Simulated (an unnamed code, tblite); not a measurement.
Cost and result up the ladder for [Cu(CO)2]+ (CuC2O2⁺) (5 atoms). The state is a singlet with charge 1. Geometry: B3LYP-D4/def2-SVP.

```xyz
5

Cu    0.002    0.000   -0.001
C    -0.524    1.820   -0.387
O    -0.829    2.874   -0.609
C     0.524   -1.820    0.386
O     0.827   -2.874    0.611
```

The unnamed code on 4 threads of Arm Neoverse V1 on a shared host; xTB runs through tblite. Times are rough, summed over both states, and most runs start from the orbitals of an earlier one. PBE0-D4/def2-TZVP serves as the yardstick here, not as an exact answer. The other state is a doublet.

The xTB rows come from tblite.

Raw xTB energies of ions are shifted by several eV.

```json
{"level": "GFN1-xTB", "functions": "25"}
{"level": "GFN2-xTB", "functions": "25"}
{"level": "PBE-D4/def2-TZVP (with forces)", "functions": "169", "wall time": "3.6 s"}
{"level": "PBE0-D4/def2-TZVP", "functions": "169", "wall time": "5.1 s"}
{"level": "r2SCAN-D4/def2-TZVP", "functions": "169", "wall time": "7.5 s"}
```

Problem. Estimate what each level gives for the vertical IE (eV).

Solution. 
```tsv
level	vertical IE (eV)	difference from PBE0-D4/def2-TZVP (eV)
GFN1-xTB	20.67	3.78
GFN2-xTB	21.00	4.11
PBE-D4/def2-TZVP (with forces)	17.23	0.34
PBE0-D4/def2-TZVP	16.89	0.00
r2SCAN-D4/def2-TZVP	17.06	0.16
```
